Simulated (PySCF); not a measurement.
C3H4BClO, singlet, at a GFN2-xTB geometry.

Input for PySCF:
```python
from pyscf import gto, scf, dft
from pyscf.prop import polarizability

mol = gto.M(
    atom='''
B     0.097988    0.136079   -0.136526
C     0.886674    1.420074   -0.337637
C     1.508305    2.445326   -0.430891
H     2.051676    3.340408   -0.528064
Cl   -0.365004   -0.286367    1.512662
O    -0.216475   -0.618638   -1.175174
C    -0.936057   -1.828986   -1.161529
H    -1.830366   -1.701822   -1.774666
H    -0.306358   -2.604789   -1.601279
H    -1.221549   -2.115333   -0.146888
''',
    basis='6-31g',
    charge=0,
    spin=0,
    verbose=3,
)

mf = dft.RKS(mol)
mf.xc = 'b3lyp'
mf.kernel()
alpha = mf.Polarizability().polarizability()[2, 2]
print('alpha_zz =', alpha)
```

Task: Give the nuclear repulsion energy at the level PySCF with B3LYP/6-31G, polarisability.

Result: 240.5976 Eh

Task: Give the total energy at the level B3LYP/6-31G, polarisability.

Result: -676.9446 Eh

Task: What is the computed number of basis functions (B3LYP/6-31G, polarisability)?

Result: 66

Task: What is the computed dipole moment (B3LYP/6-31G, polarisability)?

Result: 1.56 D

Task: What polarisability along z does B3LYP/6-31G, polarisability give?

Result: 46.6 bohr³

Task: What is the computed Mulliken (on the basis functions themselves) charges in atom order (B3LYP/6-31G, polarisability)?

Result: B1 0.23, C2 -0.02, C3 -0.22, H4 0.23, Cl5 -0.09, O6 -0.46, C7 -0.17, H8 0.17, H9 0.17, H10 0.17
